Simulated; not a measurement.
`CB[CH2][SbH2]` + `C=NCO` → `C=NC[O][SbH2]` + `CBC`  (ligand exchange at the Sb–C bond)

Computed with an electronic-structure code on PBE0-D4/def2-TZVP structures; ΔE is electronic, products minus reactants. CCSD(T)/CBS adds triple-zeta CCSD(T) − MP2 to the extrapolated MP2 energy (def2 sets, frozen cores). DFT in def2-TZVPP. B3LYP here is the variant with VWN-RPA as its local correlation; programs differ in this. Elements past krypton have def2 core potentials. For Sb outer-core shells are correlated without core-valence functions, which leaves a few kJ/mol of doubt a bond. Each species was taken in one conformer, which may not be the lowest.

`CB[CH2][SbH2]`:

Cartesian coordinates in Å:
```
C 0.276 1.139 -1.021
B -0.195 -0.322 -0.710
C -1.111 -0.678 0.470
Sb 0.471 -1.122 1.931
H 1.344 1.200 -1.246
H -0.232 1.453 -1.944
H 0.034 1.871 -0.247
H 0.164 -1.218 -1.429
H -1.683 0.128 0.933
H -1.695 -1.595 0.412
H 0.940 0.513 2.105
H 1.685 -1.368 0.746
```

`C=NCO`:

Z-matrix (Å, degrees):
```
C
N 1 1.442
O 1 1.397 2 110.5
H 1 1.098 2 112.9 3 -119.2
H 1 1.100 2 106.8 3 121.4
C 2 1.257 1 118.2 3 131.3
H 3 0.963 1 107.1 2 46.7
H 6 1.090 2 119.4 1 179.1
H 6 1.098 2 123.3 1 -0.9
```

`C=NC[O][SbH2]`:

Cartesian coordinates in Å:
```
C -1.681 0.646 0.004
N -0.818 1.298 -0.642
C 0.437 0.678 -0.964
O 0.654 -0.615 -0.477
Sb 1.512 -0.820 1.295
H -2.632 1.125 0.234
H -1.533 -0.385 0.338
H 0.488 0.630 -2.059
H 1.219 1.379 -0.638
H 2.183 -2.337 0.876
H 0.172 -1.600 2.034
```

`CBC`:

Cartesian coordinates in Å:
```
C -0.039 1.187 -0.707
B 0.129 -0.339 -0.441
C -0.038 -0.989 0.965
H -1.035 1.298 -1.164
H 0.660 1.582 -1.449
H -0.029 1.816 0.186
H 0.404 -1.053 -1.371
H -0.499 -1.979 0.940
H -0.539 -0.363 1.707
H 0.987 -1.159 1.333
```

| level | ΔE (kcal/mol) |
| --- | --- |
| B2PLYP | 0.5 |
| B3LYP | -0.7 |
| MP2/def2-QZVPP | 3.4 |
| MP2/CBS(def2) | 3.3 |

Q: What does CCSD(T)/CBS give? (Best estimate.)

A: The calculation gave: +2.3 kcal/mol. The listed levels differ from it by -1.8, -3.0, 1.1, 1.0 kcal/mol.

Largest T1 diagnostic among the species: 0.014.

From PBE to PBE0 (25 % exact exchange), in def2-TZVPP and without D4, ΔE moves by +0.9 kcal/mol. In def2-TZVPP, CCSD(T) changes the Hartree–Fock value by +4.5 kcal/mol (the triples alone add +0.5 kcal/mol) and MP2 changes it by +5.5 kcal/mol.

CCSD(T)/CBS has its own doubt, a few kJ/mol and more with outer-core shells, so smaller differences from it don't rank the levels.

Wall-clock times of runs on species here (9 to 12 atoms): PBE0-D4/def2-TZVPP single point (4 runs), 2.3 to 3 s each on 2 to 4 threads; MP2/def2-QZVPP single point (4 runs), 18 to 23 s each on 2 to 4 threads; PBE0-D4/def2-TZVP relaxation (4 runs), 30 to 65 s each on 2 to 4 threads; PBE0-D4/def2-TZVP vibrational analysis (2 runs), 88 to 96 s each on 2 threads; CCSD(T)/def2-TZVPP single point (4 runs), 39 s to 4.2 min each on 2 to 4 threads. They ran on various Arm Neoverse and Intel Xeon processors (where recorded). Some hosts were shared, so the times are rough. The program was a development build.
